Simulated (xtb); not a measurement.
C$_{4}$H$_{12}$N, charge +1, singlet, geometry from GFN2-xTB; GFN2-xTB in xtb.

A correct input:

The xtb input:
```
$ xtb mol.xyz --gfn 2 --chrg 1 --uhf 0 --json

# file mol.xyz
17

C      2.32118577     0.48145458     0.31698878
C      0.96756250    -0.17322352     0.51847328
N      0.08849413     0.08751644    -0.65705893
C     -1.25486981    -0.56366406    -0.60952128
C     -2.15389824     0.08556691     0.42568360
H      2.82837580     0.08491368    -0.55958623
H      2.95005381     0.28265233     1.17969692
H      2.22997426     1.56038370     0.21639354
H      1.07575142    -1.25364395     0.62804078
H      0.48229329     0.22374059     1.41004296
H     -0.04377017     1.10424493    -0.74172856
H      0.59069458    -0.22438923    -1.49748750
H     -1.70677435    -0.47369107    -1.59925128
H     -1.11223351    -1.62257605    -0.38810757
H     -3.14459500    -0.35452648     0.35870007
H     -1.79437736    -0.07388486     1.43770990
H     -2.25473300     1.15335782     0.24524340
```

It converges to -17.18230 Eh.

Edit:
```diff
-$ xtb mol.xyz --gfn 2 --chrg 1 --uhf 0 --json
+$ xtb mol.xyz --gfn 2 --chrg 1 --uhf 1 --json
```

**Question.** What happens when this is run?

**Answer.** --uhf was given the multiplicity, not the number of unpaired electrons. The program accepts it and gives the same energy as the correct input, -17.18230 Eh, so here the slip does no harm.

Edit:
```diff
-C     -1.25486981    -0.56366406    -0.60952128
+C    -1,25486981   -0.56366406   -0.60952128
```

**Question.** Predict the outcome of the edited job.

**Answer.** A coordinate of atom 4 has a decimal comma. The run ends without an error, but with the wrong result: -17.12392 Eh against -17.18230 Eh for the correct input (36.64 kcal/mol). Signs: gradient norm 0.326 Eh/bohr in place of 0.000 Eh/bohr.

Edit:
```diff
 # file mol.xyz
-17
+16
-H      2.95005381     0.28265233     1.17969692
```

**Question.** Predict the outcome of the edited job.

**Answer.** The line of atom 7 (H) was lost. The run ends without an error, but with the wrong result: -16.56308 Eh against -17.18230 Eh for the correct input (388.6 kcal/mol). Signs: gap 7.63 eV in place of 9.79 eV; gradient norm 0.057 Eh/bohr in place of 0.000 Eh/bohr.

Edit:
```diff
-$ xtb mol.xyz --gfn 2 --chrg 1 --uhf 0 --json
+$ xtb mol.xyz --gfn 2 --chrg 1 --uhf 0 --alpb chh2cl2 --json
```

**Question.** What does the program do after this edit?

**Answer.** The solvent name is misspelt. The program stops before any SCF cycle: `-1- solv_model_loadInternalParam: solvent: 'chh2cl2' is not parametrized`.
